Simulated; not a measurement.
All-electron atom: Pu LXXXI in [Ne] 3s2 3p2 (the NIST ground configuration). Method: Dirac Kohn-Sham, exchange-only PBE, spin-unpolarised, spherical densities, finite nucleus; open shells fill j = l - 1/2 first; Fermi nuclear charge, rms radius 5.8948 fm; computed with a radial shooting solver on a logarithmic mesh with Libxc functionals.

Unscreened Slater integrals over Kohn-Sham orbitals (eV). Large and small components are both included. Empty in this configuration: 3p3/2.

integral,value
"F0(3p1/2,3p1/2)",198.66
"F0(3p1/2,3s1/2)",190.29
"G1(3p1/2,3s1/2)",114.61
"F0(3p1/2,2p3/2)",256.78
"G2(3p1/2,2p3/2)",29.010
"F0(3p1/2,2p1/2)",270.08
"G0(3p1/2,2p1/2)",33.964
"F0(3p1/2,3p3/2)",185.98
"G2(3p1/2,3p3/2)",84.882
"F0(3s1/2,3s1/2)",183.80
"F0(3s1/2,2p3/2)",238.53
"G1(3s1/2,2p3/2)",25.121
"F0(3s1/2,2p1/2)",248.55
"G1(3s1/2,2p1/2)",25.691
"F0(3s1/2,3p3/2)",179.59
"G1(3s1/2,3p3/2)",114.64
"F0(2p3/2,2p3/2)",460.46
"F2(2p3/2,2p3/2)",218.67
"F0(2p3/2,2p1/2)",505.68
"G2(2p3/2,2p1/2)",206.14
"F0(2p3/2,3p3/2)",233.09
"F2(2p3/2,3p3/2)",62.863
"G0(2p3/2,3p3/2)",25.630
"G2(2p3/2,3p3/2)",28.077
"F0(2p1/2,2p1/2)",573.35
"F0(2p1/2,3p3/2)",243.03
"G2(2p1/2,3p3/2)",27.156
"F0(3p3/2,3p3/2)",176.15
"F2(3p3/2,3p3/2)",86.656

Cost: the run behind this took 0.07 s (wall time) on one thread (processor not recorded).
